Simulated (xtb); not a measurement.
B(Cl)(Me)(SiH3) (CH₆BClSi), SMILES [SiH3]B(C)Cl. All values are semi-empirical tight-binding results from xtb (GFN2-xTB unless named), good for trends rather than for accurate numbers. Geometry optimised at GFN2-xTB. This is a generated structure with no PubChem entry under its InChIKey; it may be hypothetical.

Optimised geometry:

```xyz
10

B     -0.0045    -0.2012     0.3141
Cl     1.6299    -0.2282    -0.2066
C     -0.3836    -1.0418     1.5970
H     -0.9551    -1.9224     1.2964
H     -1.0377    -0.4871     2.2689
H      0.4697    -1.3974     2.1718
Si    -1.3356     0.8277    -0.7328
H     -2.6314     0.9564    -0.0519
H     -1.6282     0.2022    -2.0302
H     -0.9019     2.1972    -1.0367
```
Charge 0, spin multiplicity 1.

The geometry has at least one imaginary mode, so it is a saddle point at that level.

```json
{
  "orbital_gap": "2.91 eV",
  "dipole_moment": "1.46 D",
  "static polarisability (D4 model)": "67.9 bohr³",
  "solvation energy, GFN2-xTB/ALPB(water)": "-1.2 kcal/mol",
  "solvation energy, GFN2-xTB/ALPB(hexane)": "-3.4 kcal/mol"
}
```

Computed atomic charges and the Wiberg bond orders between heavy atoms:
charges (e) B1 0.25, Cl2 -0.24, C3 -0.20, H4 0.06, H5 0.05, H6 0.05, Si7 0.38, H8 -0.12, H9 -0.11, H10 -0.11. Bond orders B1–Cl2 1.16, B1–C3 1.07, B1–Si7 0.88.
